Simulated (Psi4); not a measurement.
H$_{3}$F$_{2}$GaS (SMILES S.[F][GaH][F]), singlet, at the geometry of the source list, atoms displaced at random by about 0.08 Å a coordinate; R2SCAN/STO-3G, gradient run with Psi4 1.11.

Input for Psi4:
```
memory 2 GB

molecule {
0 1
Ga    0.24619487   -0.60694739   -0.74150001
H    -0.16931251   -1.82092932   -0.84630325
F     1.75698678   -0.15992074   -0.17589885
F    -0.29621489    0.38209030   -2.20548679
S    -1.02460474    0.75170470    0.92260762
H    -0.48271071    0.04105620    1.94742873
H    -0.16430891    1.50357781    0.85479351
symmetry c1
no_reorient
no_com
}

set {
  basis sto-3g
}

gradient('r2scan')
print_variables()
```

Q: Write the output that Psi4 gives for this input, abridged.

A: 
```
gradient() will perform analytic gradient computation.

   => Loading Basis Set <=

    Name: STO-3G
    Role: ORBITAL
    Keyword: BASIS

         ---------------------------------------------------------
                                   SCF
               by Justin Turney, Rob Parrish, Andy Simmonett
                          and Daniel G. A. Smith
                              RKS Reference
         ---------------------------------------------------------

  ==> Geometry <==

    Molecular point group: c1
    Full point group: C1

    Geometry (in Angstrom), charge = 0, multiplicity = 1:

       Center              X                  Y                   Z               Mass
    ------------   -----------------  -----------------  -----------------  -----------------
         GA           0.246194870000    -0.606947390000    -0.741500010000    68.925573500000
         H           -0.169312510000    -1.820929320000    -0.846303250000     1.007825032230
         F            1.756986780000    -0.159920740000    -0.175898850000    18.998403162730
         F           -0.296214890000     0.382090300000    -2.205486790000    18.998403162730
         S           -1.024604740000     0.751704700000     0.922607620000    31.972071174400
         H           -0.482710710000     0.041056200000     1.947428730000     1.007825032230
         H           -0.164308910000     1.503577810000     0.854793510000     1.007825032230

  Running in c1 symmetry.

  Rotational constants: A =      0.14889  B =      0.07469  C =      0.05828 [cm^-1]
  Rotational constants: A =   4463.72505  B =   2239.19387  C =   1747.25950 [MHz]
  Nuclear repulsion =  386.727465818781013

  Charge       = 0
  Multiplicity = 1
  Electrons    = 68
  Nalpha       = 34
  Nbeta        = 34

  ==> Algorithm <==

  SCF Algorithm Type is DF.
  DIIS enabled.
  MOM disabled.
  Fractional occupation disabled.
  Guess Type is SAD.
  Energy threshold   = 1.00e-08
  Density threshold  = 1.00e-08
  Integral threshold = 1.00e-12

  ==> Primary Basis <==

  Basis Set: STO-3G
    Blend: STO-3G
    Number of shells: 22
    Number of basis functions: 40
    Number of Cartesian functions: 41
    Spherical Harmonics?: true
    Max angular momentum: 2

  ==> DFT Potential <==

   => LibXC <=

    Version 7.1.2
    S. Lehtola, C. Steigemann, M. J. T. Oliveira, and M. A. L. Marques,  SoftwareX 7, 1–5 (2018) (10.1016/j.softx.2017.11.002)

   => Composite Functional: R2SCAN <=

    r2SCAN Meta-GGA XC Functional  (0.1021/acs.jpclett.0c02405)
    J. W. Furness, A. D. Kaplan, J. Ning, J. P. Perdew, J. Sun  J. Phys. Chem. Lett.  11, 8208–8215, 2020

    Deriv               =              1
    GGA                 =           TRUE
    Meta                =           TRUE

    Exchange Hybrid     =          FALSE
    MP2 Hybrid          =          FALSE

   => Exchange Functionals <=

    1.0000   XC_MGGA_X_R2SCAN

   => Correlation Functionals <=

    1.0000   XC_MGGA_C_R2SCAN

   => LibXC Density Thresholds  <==

    XC_MGGA_C_R2SCAN:  1.00E-15
    XC_MGGA_X_R2SCAN:  1.00E-11

   => Molecular Quadrature <=

    Radial Scheme          =       TREUTLER
    Pruning Scheme         =           NONE
    Nuclear Scheme         =       TREUTLER

    Blocking Scheme        =         OCTREE
    BS radius alpha        =              1
    Pruning alpha          =              1
    Radial Points          =             75
    Spherical Points       =            302
    Total Points           =         149354
    Total Blocks           =           1183
    Max Points             =            256
    Max Functions          =             37
    Weights Tolerance      =       1.00E-15

   => Loading Basis Set <=

    Name: (STO-3G AUX)
    Role: JKFIT
    Keyword: DF_BASIS_SCF

  ==> Integral Setup <==

  SCF_SUBTYPE=INCORE selected. In-core MEM_DF algorithm will be used.
  Using in-core AOs.

  ==> MemDFJK: Density-Fitted J/K Matrices <==

    J tasked:                   Yes
[...]
  @DF-RKS Final Energy: -2494.58650306284471
    Total Energy =                      -2494.5865030628447130
[...]

    Geometry (in Angstrom), charge = 0, multiplicity = 1:

       Center              X                  Y                   Z               Mass
    ------------   -----------------  -----------------  -----------------  -----------------
         GA           0.246194870000    -0.606947390000    -0.741500010000    68.925573500000
         H           -0.169312510000    -1.820929320000    -0.846303250000     1.007825032230
         F            1.756986780000    -0.159920740000    -0.175898850000    18.998403162730
         F           -0.296214890000     0.382090300000    -2.205486790000    18.998403162730
         S           -1.024604740000     0.751704700000     0.922607620000    31.972071174400
         H           -0.482710710000     0.041056200000     1.947428730000     1.007825032230
         H           -0.164308910000     1.503577810000     0.854793510000     1.007825032230

  Nuclear repulsion =  386.727465818781013

  ==> Basis Set <==

  Basis Set: STO-3G
    Blend: STO-3G
    Number of shells: 22
    Number of basis functions: 40
    Number of Cartesian functions: 41
    Spherical Harmonics?: true
    Max angular momentum: 2

  ==> DFJKGrad: Density-Fitted SCF Gradients <==

    Gradient:                    1
    J tasked:                  Yes
    K tasked:                   No
    wK tasked:                  No
    Integrals threads:           1
    Schwarz Cutoff:          1E-12
    Fitting Condition:       1E-10

   => Auxiliary Basis Set <=

  Basis Set: (STO-3G AUX)
    Blend: DEF2-UNIVERSAL-JKFIT
    Number of shells: 166
    Number of basis functions: 602
    Number of Cartesian functions: 772
    Spherical Harmonics?: true
    Max angular momentum: 5

  ==> DFT Potential <==

   => LibXC <=

    Version 7.1.2
    S. Lehtola, C. Steigemann, M. J. T. Oliveira, and M. A. L. Marques,  SoftwareX 7, 1–5 (2018) (10.1016/j.softx.2017.11.002)

   => Composite Functional: R2SCAN <=

    r2SCAN Meta-GGA XC Functional  (0.1021/acs.jpclett.0c02405)
    J. W. Furness, A. D. Kaplan, J. Ning, J. P. Perdew, J. Sun  J. Phys. Chem. Lett.  11, 8208–8215, 2020

    Deriv               =              1
    GGA                 =           TRUE
    Meta                =           TRUE

    Exchange Hybrid     =          FALSE
    MP2 Hybrid          =          FALSE

   => Exchange Functionals <=

    1.0000   XC_MGGA_X_R2SCAN

   => Correlation Functionals <=

    1.0000   XC_MGGA_C_R2SCAN

   => LibXC Density Thresholds  <==

    XC_MGGA_C_R2SCAN:  1.00E-15
    XC_MGGA_X_R2SCAN:  1.00E-11

   => Molecular Quadrature <=

    Radial Scheme          =       TREUTLER
    Pruning Scheme         =           NONE
    Nuclear Scheme         =       TREUTLER

    Blocking Scheme        =         OCTREE
    BS radius alpha        =              1
    Pruning alpha          =              1
    Radial Points          =             75
    Spherical Points       =            302
    Total Points           =         149354
    Total Blocks           =           1183
    Max Points             =            256
    Max Functions          =             37
    Weights Tolerance      =       1.00E-15

  -Total Gradient:
     Atom            X                  Y                   Z
    ------   -----------------  -----------------  -----------------
       1       -0.040881168900     0.029255179298     0.037933040532
       2        0.004846833724    -0.025290085719    -0.001133415488
       3        0.045776316649    -0.005775543089     0.020282661843
       4       -0.019216389099     0.018520736389    -0.044113242225
       5        0.188042713251     0.142328082396    -0.014571784553
       6       -0.002743420391    -0.004912193639    -0.002150313614
       7       -0.174758574353    -0.153260080932     0.004152180852

  Variable Map:
  ----------------------------------------------------------------------------
[...]
  Array Variable Map:
  ----------------------------------------------------------------------------
[...]
[...]
```
